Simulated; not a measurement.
Task: Isoelectronic series with 10 electrons, all held in the configuration [Ne], which need not be the ground one along the series. All-electron calculation, Dirac Kohn-Sham, PBE, spin-unpolarised, spherical densities, finite nucleus; Fermi nuclear charge, rms radius of each element as measured or else 0.836 A^(1/3) + 0.57 fm. Program: a radial shooting solver on a logarithmic mesh with Libxc functionals. Total energies (hartree) and mean radii <r> (bohr):

| ion | E (hartree) | 2p3/2 | 2p1/2 | 2s1/2 | 1s1/2 |
|---|---|---|---|---|---|
| Mt99+ | -27487.7013 | 0.04514 | 0.03273 | 0.04193 | 0.01033 |
| Ds100+ | -28141.6368 | 0.04466 | 0.03208 | 0.04121 | 0.01016 |
| Rg101+ | -28810.6659 | 0.04419 | 0.03143 | 0.04050 | 0.009985 |
| Cn102+ | -29494.0461 | 0.04373 | 0.03079 | 0.03980 | 0.009813 |
| Mc105+ | -31639.7101 | 0.04239 | 0.02888 | 0.03773 | 0.009308 |
| Lv106+ | -32388.2641 | 0.04196 | 0.02826 | 0.03705 | 0.009142 |
| Ts107+ | -33155.3376 | 0.04153 | 0.02763 | 0.03638 | 0.008978 |
| Og108+ | -33941.1943 | 0.04112 | 0.02701 | 0.03572 | 0.008814 |

Estimate the row of Fl104+.

Result: E (hartree) -30907.7009; 2p3/2 0.04283; 2p1/2 0.02951; 2s1/2 0.03841; 1s1/2 0.009475.

Time and hardware: 9 timed runs behind this took 0.06 to 5.3 s of wall time each (median 0.06 s), on one thread of Arm Neoverse N1. The hosts were shared with other jobs, which can slow a run.
